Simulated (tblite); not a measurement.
Compound: C5H11NOSi2.
SMILES with atom numbers: `[CH:1]#[C:2][Si@@H:3]1[CH2:4][Si@@:5]([CH3:6])([NH:7][CH3:8])[O:9]1` (hydrogens: H10 on C1; H11 on Si3; H12, H13 on C4; H14, H15, H16 on C6; H17 on N7; H18, H19, H20 on C8)

Computed geometry: GFN2-xTB, gas phase.

Task: What internal coordinates does the optimisation give?

Result: 
```tsv
bond	length (Å)
C1≡C2	1.202
C2–Si3	1.847
Si3–C4	1.915
C4–Si5	1.926
Si5–C6	1.888
Si5–N7	1.711
N7–C8	1.440
Si5–O9	1.676
Si3–O9	1.655
C1–H10	1.053
Si3–H11	1.455
C4–H12	1.086
C4–H13	1.085
C6–H14, C6–H15, C6–H16	1.085
N7–H17	1.009
C8–H18, C8–H20	1.089
C8–H19	1.096
```

Bonds in one row agree within 0.01 Å and their mean is given. A selection of angles:
```tsv
angle	degrees
C1–C2–Si3	179.3
C2–Si3–C4	112.4
C2–Si3–O9	110.7
C4–Si3–O9	88.8
Si3–C4–Si5	83.1
C4–Si5–C6	115.0
C4–Si5–N7	122.3
C4–Si5–O9	87.9
C6–Si5–N7	110.8
C6–Si5–O9	112.2
N7–Si5–O9	105.5
Si5–N7–C8	124.0
Si3–O9–Si5	99.8
H17–N7–Si5	117.9
H17–N7–C8	112.6
```

Torsions: C2–Si3–C4–Si5 -108° (anticlinal); Si3–C4–Si5–C6 109° (anticlinal); C4–Si5–N7–C8 -91° (anticlinal); C4–Si5–O9–Si3 5° (synperiplanar); C2–Si3–O9–Si5 109° (anticlinal).

The O–Si distances run from 1.655 Å (Si3–O9, drawn single) to 1.676 Å (Si5–O9, drawn single), a spread of 0.021 Å. The 4-membered ring Si3–C4–Si5–O9 has internal angles of 83.1° to 99.8°; it is slightly puckered (a soft mode that the optimisation may not have finished), 0.04 Å rms from its mean plane, widest ring torsion 5°. Si5 (oxygen-bound silicon) has angles from 87.9° to 122.3°. Of the pairs four or more bonds apart, C6···H20 is among the closest relative to their van der Waals radii: 2.89 Å, 100 % of the sum of Bondi's values. N7 (silicon-bound nitrogen) has angles 124.0°, 117.9° and 112.6°, sum 354.5°, 0.18 Å off the plane of its three neighbours. Si3 (oxygen-bound silicon) has angles from 88.8° to 119.5°. The 4 C–Si bonds span 1.847 Å (C2–Si3, drawn single) to 1.926 Å (C4–Si5, drawn single), a spread of 0.079 Å.

Point group: C1 (no symmetry element, even within 0.4 Å). Its GFN2-xTB frequencies are all real (lowest 36 cm⁻¹). The numbers are those of one conformer. 2 starts were optimised and ended at 0.00 and 0.35 kcal/mol (GFN2-xTB); the lowest of these is shown.

Wall-clock times with 20 atoms in the input: GFN2-xTB harmonic vibrations run, 1.8 s; GFN2-xTB geometry optimisation, 4.2 s. They ran on one thread of Arm Neoverse N1. The times give a sense of scale, and aren't a controlled comparison. The hosts were shared with other jobs.
